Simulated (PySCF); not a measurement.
PySCF (TDDFT excitations, density fitting), isolated neutral molecules in closed-shell states, PBE0-D3(BJ)/def2-SVP geometries kept fixed through all settings. All basis functions are spherical. Starting from PBE0/6-31G*, one thing was changed at a time: the basis to aug-cc-pVDZ, the basis to def2-TZVP, the basis to def2-SVP, the basis to 6-31+G*.

Changes against PBE0/6-31G* in 4 molecules:

```csv
molecule,changed to,lowest singlet excitation energy (eV),lowest triplet excitation energy (Tamm–Dancoff) (eV),mean static polarisability (au),HOMO energy (eV)
OC1CCCCC1,aug-cc-pVDZ,-1.60,-1.29,+12.4,-0.33
OC1CCCCC1,def2-TZVP,-0.82,-0.64,+9.2,-0.31
OC1CCCCC1,def2-SVP,-0.42,-0.30,+2.3,-0.17
OC1CCCCC1,6-31+G*,-1.33,-1.07,+7.2,-0.32
CCCCCC=O,aug-cc-pVDZ,-0.10,-0.08,+13.8,-0.25
CCCCCC=O,def2-TZVP,-0.06,-0.04,+10.2,-0.26
CCCCCC=O,def2-SVP,-0.03,-0.05,+2.2,-0.15
CCCCCC=O,6-31+G*,-0.03,0.00,+7.0,-0.29
CC(=O)CC(C)C,aug-cc-pVDZ,-0.05,0.00,+13.8,-0.27
CC(=O)CC(C)C,def2-TZVP,-0.02,+0.02,+10.6,-0.27
CC(=O)CC(C)C,def2-SVP,-0.01,0.00,+2.4,-0.17
CC(=O)CC(C)C,6-31+G*,-0.01,+0.03,+7.9,-0.29
C=COCCCC,aug-cc-pVDZ,-1.86,-0.07,+16.3,-0.32
C=COCCCC,def2-TZVP,-0.72,-0.06,+11.8,-0.32
C=COCCCC,def2-SVP,-0.18,-0.02,+2.8,-0.23
C=COCCCC,6-31+G*,-1.48,-0.05,+9.0,-0.29
```

For `CCCCC(C)=O` the PBE0/6-31G* run gave lowest singlet excitation energy 4.51 eV, lowest triplet excitation energy (Tamm–Dancoff) 3.86 eV, mean static polarisability 65.7 au, HOMO energy -6.89 eV. The changed runs lost their labels:

```tsv
run	lowest singlet excitation energy (eV)	lowest triplet excitation energy (Tamm–Dancoff) (eV)	mean static polarisability (au)	HOMO energy (eV)
A	4.52	3.86	67.9	-7.06
B	4.50	3.89	76.1	-7.16
C	4.48	3.87	79.5	-7.16
D	4.51	3.89	72.9	-7.18
```

Q: Which run belongs to which change?

A: A: def2-SVP; B: def2-TZVP; C: aug-cc-pVDZ; D: 6-31+G*.

| run | change of lowest singlet excitation energy (eV), here / mean of the others | change of lowest triplet excitation energy (Tamm–Dancoff) (eV), here / mean of the others | change of mean static polarisability (au), here / mean of the others | change of HOMO energy (eV), here / mean of the others | next best match |
| --- | --- | --- | --- | --- | --- |
| A | +0.01 / -0.16 | 0.00 / -0.09 | +2.2 / +2.4 | -0.17 / -0.18 | 6-31+G* |
| B | -0.01 / -0.41 | +0.03 / -0.18 | +10.4 / +10.5 | -0.27 / -0.29 | 6-31+G* |
| C | -0.03 / -0.90 | +0.01 / -0.36 | +13.8 / +14.1 | -0.27 / -0.29 | def2-TZVP |
| D | 0.00 / -0.71 | +0.03 / -0.27 | +7.2 / +7.8 | -0.29 / -0.30 | def2-TZVP |

Each run is given to the change whose mean effect on the other molecules lies nearest, every quantity measured in units of its scatter between molecules.

Q: Would one quantity have been enough? Give each run to the change with the nearest mean effect on that quantity alone.

A: mean static polarisability: 4 of 4 runs rightly; HOMO energy: 2 of 4 runs rightly; lowest singlet excitation energy: 1 of 4 runs rightly; lowest triplet excitation energy (Tamm–Dancoff): 1 of 4 runs rightly.

Only sets that this rule tells apart clearly are shown.

Wall times with 19 atoms in the input: TDDFT PBE0/6-31G* (5 runs), 15 to 35 s each; TDDFT PBE0/def2-SVP (5 runs), 20 to 41 s each; TDDFT PBE0/6-31+G* (5 runs), 22 to 36 s each; TDDFT PBE0/aug-cc-pVDZ (5 runs), 72 to 98 s each; TDDFT PBE0/def2-TZVP (5 runs), 71 s to 2.9 min each. They ran on one thread (processor not recorded). This isn't a like-for-like benchmark.
